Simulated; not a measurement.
Values are calculated unless marked as measured or tabulated.
Ionisation of Np, [Rn] 5f4 6d1 7s2, to Np+, [Rn] 5f4 6d1 7s1, under several functionals. Dirac Kohn-Sham, spin-unpolarised, spherical densities, finite nucleus; open shells fill j = l - 1/2 first; a radial shooting solver on a logarithmic mesh with Libxc functionals. Known Delta-SCF values: LDA (Slater exchange, Perdew-Wang correlation) 6.961 eV. What does exchange-only LDA give, and what is its highest occupied eigenvalue?

Answer. 6.072 eV by Delta-SCF; the 6d3/2 eigenvalue is -1.688 eV. NIST: 6.266 eV (measured).

Beside tabulated values, note that spin-unpolarised runs miss the spin-polarisation part of the exchange energy of open shells.

Run times: 10 timed runs behind this needed 0.19 to 0.21 s of wall time each (median 0.2 s), on one thread (processor not recorded).
